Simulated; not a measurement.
```yaml
crystal:
  periodic: [false, false, false]
  atoms:
    - {symbol: F, position_ang: [0.049913, -0.016331, 1.829022]}
    - {symbol: Si, position_ang: [0.102148, -0.124695, 0.067913]}
    - {symbol: F, position_ang: [-0.558921, -1.693201, -0.401796]}
    - {symbol: F, position_ang: [1.811863, -0.098099, -0.370397]}
    - {symbol: Te, position_ang: [-1.349227, 1.849894, -1.171222]}
basis:
  gaussian: {orbitals: STO-3G, final_grid: {core_spheres: 1, valence_spheres: 1, degree: 5}}
magnetization: {spin_polarized: true, initial_magnetization: 1}
hamiltonian: {xc: {name: r2SCAN}}
```

```sh
$ dft run in.yaml --threads 4 --pin off --events-out ev --progress --plain --max-ram 10444MiB
```

It prints (some lines left out):

```
Functional definition: r2SCAN
588 factors; integrals over basis functions are off by at most 2.6e-5 eV
mean field evaluation 1: about -194031.6677 eV, gradient 2.3e1 eV
mean field evaluation 2: about -194024.5050 eV, gradient 4.0e1 eV
mean field evaluation 4: about -194035.9010 eV, gradient 1.9e0 eV
mean field evaluation 8: about -194001.9233 eV, gradient 5.7e0 eV
mean field evaluation 16: about -194002.2117 eV, gradient 3.8e-3 eV
mean field evaluation 32: about -194002.2145 eV, gradient 3.6e-6 eV
mean field -194002.22307755 eV, -7129.4501986703 hartree, gradient 3.6e-6 eV, S^2 0.753266; 12 other end points of the search recorded, 0 dependent functions left out
reference -194002.22307781 eV, -7129.4501986798 hartree; 47, 46 occupied and 4, 5 virtual orbitals, 588 factors
Total energy: -194002.22307781 eV, -7129.4501986798 hartree
```

In this input the integration grid is far too coarse. The run converged. The result belongs to that input, not to the molecule as meant.
